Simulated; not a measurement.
Program: an electronic-structure code.

Input:

```yaml
crystal:
  periodic: [false, false, false]
  atoms:
    - { symbol: Ge, position_ang: [0.040086, -0.025383, 0.016463] }
    - { symbol: O, position_ang: [0.016768, -0.083596, 1.746222] }
    - { symbol: H, position_ang: [-0.866851, -0.163915, 2.130061] }
    - { symbol: Cl, position_ang: [2.022992, 0.018549, -0.671106] }
    - { symbol: F, position_ang: [-0.816592, 1.338933, -0.5602] }
    - { symbol: F, position_ang: [-0.795003, -1.365988, -0.642439] }
basis:
  gaussian: { orbitals: def2-SVP }
hamiltonian:
  xc: cam_b3lyp
  dispersion: d4
md:
  timestep: 0.5
  n_steps: 25
  ensemble: npt_langevin
  temperature: 300.0
  initial_velocities: maxwell_boltzmann
  seed: 764974
  friction: 0.005
  pressure: 1.0
```

Launched with:

```bash
$ dft run input.yaml --threads 2 --pin off --max-ram 3072MiB --backend cpu --events-out ev --progress --plain --runs-dir out
```

**Question.** What does the program answer?

**Answer.** The input was rejected before any iteration.

```
Error: invalid value for `basis.gaussian`: such a run doesn't read md.pressure; remove what it names
```

A run of the CAM-B3LYP-D4/def2-SVP dynamics calculation behind this (6 atoms in its input) lasted 0.03 s of wall time on 2 threads of Intel Xeon Platinum 8259CL (Skylake/Cascade Lake). The host was shared, so the time is rough. The program was a development build.
